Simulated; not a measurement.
The numbers below are computed, except where a source is named.
Am XXI, configuration [Xe] 4f14 5d7. Code: a radial shooting solver on a logarithmic mesh with Libxc functionals. Model: scalar-relativistic Kohn-Sham, PBE, spin-polarised, spherical densities, point nucleus; open shells are filled with parallel spins first (spin-orbit coupling, left out, can overturn this in heavy ions). Some entries of the table are withheld. Estimate them.

orbital  occ.  eigenvalue (eV)  <r^2> (bohr^2)  r(max) (bohr)
1s up       1        -126101.8       0.0002380       0.007640
1s down     1        -126101.8       0.0002380       0.007640
2s up       1        -24226.02        0.003543        0.04588
2s down     1        -24225.19        0.003543        0.04588
2p up       3        -19948.02        0.003231        0.03962
2p down     3        -19947.30        0.003231        0.03962
3s up       1        -6503.378         0.02270         0.1301
3s down     1        -6503.016         0.02270         0.1301
3p up       3        -5325.807         0.02469         0.1338
3p down     3        -5325.413         0.02469         0.1338
3d up       5        -4360.991         0.02061         0.1096
3d down     5        -4360.355         0.02061         0.1096
4s up       1        -2003.061          0.1037         0.2890
4s down     1        -2002.309          0.1037         0.2891
4p up       3        -1618.066          0.1220         0.3105
4p down     3        -1617.376          0.1219         0.3106
4d up       5        -1250.581          0.1320         0.3130
4d down     5        -1249.760          0.1319         0.3130
4f up       7        -868.3905          0.1272         0.2695
4f down     7        -867.5105          0.1269         0.2695
5s up       1        -764.1834          0.4156         0.5899
5s down     1        -760.6059          0.4142         0.5889
5p up       3        -637.1010             (1)         0.6517
5p down     3        -633.0142             (2)         0.6506
5d up       5        -505.4082          0.6315            (3)
5d down     2        -501.1896          0.6325            (4)
6s up       0              (5)           1.341          1.102
6s down     0              (6)           1.349          1.105
6p up       0        -339.7959           1.632          1.222
6p down     0        -337.8192           1.642          1.225

Answer. 
(1) 5p up <r^2> (bohr^2): 0.5107
(2) 5p down <r^2> (bohr^2): 0.5099
(3) 5d up r(max) (bohr): 0.7153
(4) 5d down r(max) (bohr): 0.7145
(5) 6s up eigenvalue (eV): -390.0514
(6) 6s down eigenvalue (eV): -387.6458

Cost: the run behind this took 0.3 s of wall time on one thread (processor not recorded).
